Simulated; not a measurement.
Polarisabilities and homonuclear dispersion coefficients (atomic units). Calculated with a radial shooting solver on a logarithmic mesh with Libxc functionals: non-relativistic Kohn-Sham, exchange-only LDA, spin-polarised, spherical densities, point nucleus; open shells are filled with parallel spins first (spin-orbit coupling, left out, can overturn this in heavy ions). Response by self-consistent Sternheimer equations with the Hartree and adiabatic exchange-only LDA kernel. For heavy and open-shell atoms this level of theory can miss by tens of per cent. "Uncoupled" leaves out the induced potential. Quadrupole and octupole values are given only where no p, d or f shell is open. The Sternheimer factor gamma scales a distant field gradient at the nucleus by 1 - gamma.

species	configuration	alpha1 (bohr^3)	alpha1, uncoupled	alpha2 (bohr^5)	alpha3 (bohr^7)	C6	C8	Sternheimer gamma	recommended alpha1
Xe+	[Kr] 4d10 5s2 5p5	19.28	32.89	-	-	170.3	-	-	-
I+	[Kr] 4d10 5s2 5p4	21.72	36.85	-	-	191.1	-	-	-
K+	[Ar]	5.918	9.182	19.41	135.8	25.70	464.1	-20.7	-
S	[Ne] 3s2 3p4	23.24	34.91	-	-	163.1	-	-	19.4 +/- 0.1
Sn3+	[Kr] 4d10 5s1	10.28	15.69	27.52	166.3	40.57	677.8	-17.8	-
Co	[Ar] 3d7 4s2	56.99	105.3	-	-	488.2	-	-	55 +/- 4
Tc+	[Kr] 4d5 5s1	37.09	60.14	-	-	274.9	-	-	-

Recommended values: Schwerdtfeger and Nagle, table of static dipole polarisabilities (2023 update), measured or computed.

Beside tabulated values, note that relativity, absent from the non-relativistic runs, is large for the heavy elements.

Run times: 7 timed runs behind this took 0.5 to 5.2 s of wall time each (median 1.1 s), on one thread (processor not recorded).
